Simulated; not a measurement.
Nb, 41 electrons, occupied as [Kr] 4d4 6s1 (not the ground configuration). Calculated with a radial shooting solver on a logarithmic mesh with Libxc functionals: scalar-relativistic Kohn-Sham, PBEsol, spin-polarised, spherical densities, finite nucleus; open shells are filled with parallel spins first (spin-orbit coupling, left out, can overturn this in heavy ions); Fermi nuclear charge, rms radius 4.324 fm.

Unscreened Slater integrals over Kohn-Sham orbitals (eV). They are taken over the spin-up orbitals. Empty in this configuration: 5s.

\begin{tabular}{lr}
integral & value \\ \hline
F0(6s,6s) & 2.6466 \\
F0(6s,4d) & 3.4132 \\
G2(6s,4d) & 0.15049 \\
F0(6s,4p) & 3.4758 \\
G1(6s,4p) & 0.065496 \\
F0(6s,4s) & 3.4876 \\
G0(6s,4s) & 0.041897 \\
F0(6s,5s) & 3.2937 \\
G0(6s,5s) & 0.15945 \\
F0(4d,4d) & 12.164 \\
F2(4d,4d) & 5.9292 \\
F4(4d,4d) & 3.8068 \\
F0(4d,4p) & 14.489 \\
F2(4d,4p) & 6.6672 \\
G1(4d,4p) & 8.0584 \\
G3(4d,4p) & 4.8536 \\
F0(4d,4s) & 14.964 \\
G2(4d,4s) & 5.5142 \\
F0(4d,5s) & 8.6206 \\
G2(4d,5s) & 2.2107 \\
F0(4p,4p) & 18.715 \\
F2(4p,4p) & 9.8049 \\
F0(4p,4s) & 19.763 \\
G1(4p,4s) & 13.331 \\
F0(4p,5s) & 9.2412 \\
G1(4p,5s) & 0.66509 \\
F0(4s,4s) & 21.029 \\
F0(4s,5s) & 9.3509 \\
G0(4s,5s) & 0.41455 \\
F0(5s,5s) & 7.3221 \\
\end{tabular}

Derived for the open shells (J is the average intra-shell exchange parameter used in DFT+U). 4d: Racah B = F2/49 - 5 F4/441 = 0.07784 eV, C = 35 F4/441 = 0.3021 eV, C/B = 3.88, F4/F2 = 0.642, J = (F2 + F4)/14 = 0.6954 eV.

The run behind this took 0.19 s of wall time on one thread (processor not recorded).
